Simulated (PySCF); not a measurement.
# Spin states and ions at one geometry of [ThON]−

PySCF 2.14.0, RKS PBE, Th Stuttgart RSC 1997 with ECP60, O def2-SVP, N def2-SVP; non-relativistic Hamiltonian with scalar-relativistic core potentials where named; density fitting; no spin-orbit coupling; singlets restricted, open shells unrestricted. The geometry is relaxed for charge -1, singlet, vacuum:

```xyz
3

Th   -0.5324    0.0150   -0.0207
O     0.4506   -0.0127    1.6925
N     0.5086   -0.0143   -1.6211
```

Energies count from the relaxed state; an electron taken off or put on is at rest in vacuum. Charges and spins are Mulliken's.

```tsv
state	energy (eV)	spin squared	charge on Th1 (e)	spin on Th1 (e)	dipole about the centre of mass (D)
charge -1, singlet, vacuum	0.00	0.00	-0.20	0.00	7.12
charge -1, triplet, vacuum	0.13	2.00	-0.22	1.28	2.91
```

**Question.** What does the state charge 0, doublet, vacuum give?

**Answer.** energy (eV) 1.22, spin squared 0.75, charge on Th1 (e) 0.69, spin on Th1 (e) 0.22, dipole about the centre of mass (D) 6.21.

With an electron taken off (doublet) the charges change, summed by element, by Th +0.89 e, O +0.07 e, N +0.04 e. The vertical ionisation energy is 1.22 eV, against −ε(HOMO) = -1.37 eV of the relaxed state. The level lies 2.6 eV too high, as is usual for semilocal functionals and global hybrids, which keep a self-interaction error.

Open shells may have lower solutions than those found.

The gap of the closed shell is small, and it wasn't tested for a lower spin-broken solution at this geometry.

Time and hardware: 5 timed runs behind this (inputs of 3 atoms) took 4.4 s to 3.8 min of wall time each (median 48 s), on 2 threads of Arm Neoverse V2. The hosts were shared with other jobs.
